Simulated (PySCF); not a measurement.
A PySCF script (with the pyscf-properties extension) for the NMR shieldings of `C(C)[NH][GeH2][C]#N`, C$_{3}$H$_{8}$GeN$_{2}$, on a GFN2-xTB geometry:

```python
import basis_set_exchange as bse
import numpy as np
from pyscf import gto, dft
from pyscf.prop import nmr

atoms = """
C     2.113775    0.180668    0.271922
C     0.804416   -0.429278    0.755662
N    -0.170696   -0.471394   -0.323464
Ge   -1.941878   -0.279366   -0.087979
C    -2.142844    1.400354    0.820314
N    -2.267754    2.395770    1.371588
H     2.551403   -0.430634   -0.514807
H     2.820034    0.249254    1.094824
H     1.934650    1.177245   -0.123023
H     0.386629    0.190333    1.554784
H     0.996440   -1.428826    1.169675
H     0.137579   -1.074534   -1.073302
H    -2.557251   -0.199187   -1.450299
H    -2.665182   -1.280878    0.791964
"""
names = dict.fromkeys(["C", "N", "Ge", "H"], "pcSseg-1")
basis = {el: gto.basis.parse(bse.get_basis(n, elements=[el], fmt="nwchem")) for el, n in names.items()}
mol = gto.M(atom=atoms, basis=basis, charge=0, verbose=0)
mf = dft.RKS(mol, xc="PBE0")
mf.grids.level = 2
mf.grids.alignment = dft.numint.BLKSIZE   # the property module wants whole blocks of grid points
mf.conv_tol = 1e-9
mf.kernel()

calc = nmr.RKS(mf)   # GIAO
C = mf.mo_coeff
Co = C[:, mf.mo_occ > 0]
resp = mf.gen_response(singlet=True, hermi=2)
def vind(x):   # induced exchange potential for any number of trial vectors
    d = np.einsum("pi,xij,qj->xpq", C, 2 * x.reshape(-1, C.shape[1], Co.shape[1]), Co, optimize=True)
    return np.einsum("xpq,pi,qj->xij", resp(d - d.transpose(0, 2, 1)), C, Co, optimize=True).ravel()
mo1, _ = nmr.rhf.solve_mo1(calc, with_cphf=vind)
sigma = calc.kernel(mo1)
for i, s in enumerate(sigma):   # ppm
    print("%2d %-2s %9.2f" % (i, mol.atom_pure_symbol(i), np.trace(s) / 3))
```

Q: What does it print?

A: 
```
 0 C     164.57
 1 C     142.88
 2 N     238.83
 3 Ge   1464.01
 4 C      64.73
 5 N     -92.01
 6 H      30.64
 7 H      30.51
 8 H      30.26
 9 H      28.79
10 H      28.48
11 H      31.97
12 H      26.97
13 H      26.50
```

These numbers come from an equivalent density-fitted implementation of the same equations, which agrees with the script to about 0.01 ppm for H and up to a few tenths of a ppm for heavy atoms, so last digits may differ.

Relativistic effects, spin–orbit coupling among them, are left out; they matter for Ge and for the light atoms bonded to it.

Size and cost of the density-fitted run: 166 basis functions, 80 s wall time on 1 thread of an Intel Xeon, shared host; peak memory 0.77 GiB.
